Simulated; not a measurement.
Isoelectronic series with 16 electrons, all held in the configuration [Ne] 3s2 3p4, which need not be the ground one along the series. Calculated with a radial shooting solver on a logarithmic mesh with Libxc functionals: Dirac Kohn-Sham, PBE, spin-unpolarised, spherical densities, point nucleus; open shells are shared between the two j in proportion to 2j + 1. Total energies (hartree) and mean radii <r> (bohr):

[
 {"ion": "S", "E (hartree)": "-399.04688", "3p3/2": "2.075", "3p1/2": "2.065", "3s1/2": "1.694", "2p3/2": "0.4433"},
 {"ion": "Cr8+", "E (hartree)": "-1028.18239", "3p3/2": "0.8317", "3p1/2": "0.8263", "3s1/2": "0.8157", "2p3/2": "0.2597"},
 {"ion": "Ge16+", "E (hartree)": "-1967.10657", "3p3/2": "0.5361", "3p1/2": "0.5302", "3s1/2": "0.5413", "2p3/2": "0.1832"},
 {"ion": "Zr24+", "E (hartree)": "-3224.67604", "3p3/2": "0.3964", "3p1/2": "0.3897", "3s1/2": "0.4041", "2p3/2": "0.1413"},
 {"ion": "Cd32+", "E (hartree)": "-4813.85061", "3p3/2": "0.3143", "3p1/2": "0.3066", "3s1/2": "0.3208", "2p3/2": "0.1148"},
 {"ion": "Ba40+", "E (hartree)": "-6752.2083", "3p3/2": "0.2600", "3p1/2": "0.2512", "3s1/2": "0.2646", "2p3/2": "0.09650"},
 {"ion": "Gd48+", "E (hartree)": "-9063.1601", "3p3/2": "0.2213", "3p1/2": "0.2113", "3s1/2": "0.2237", "2p3/2": "0.08310"},
 {"ion": "Hf56+", "E (hartree)": "-11777.8747", "3p3/2": "0.1923", "3p1/2": "0.1810", "3s1/2": "0.1924", "2p3/2": "0.07284"},
 {"ion": "Hg64+", "E (hartree)": "-14938.3486", "3p3/2": "0.1696", "3p1/2": "0.1570", "3s1/2": "0.1675", "2p3/2": "0.06472"},
 {"ion": "Ra72+", "E (hartree)": "-18602.5106", "3p3/2": "0.1514", "3p1/2": "0.1372", "3s1/2": "0.1470", "2p3/2": "0.05811"},
 {"ion": "Cm80+", "E (hartree)": "-22853.2633", "3p3/2": "0.1365", "3p1/2": "0.1206", "3s1/2": "0.1296", "2p3/2": "0.05263"}
]

Run times: 11 timed runs behind this took 0.05 to 0.06 s of wall time each (median 0.06 s), on one thread (processor not recorded).
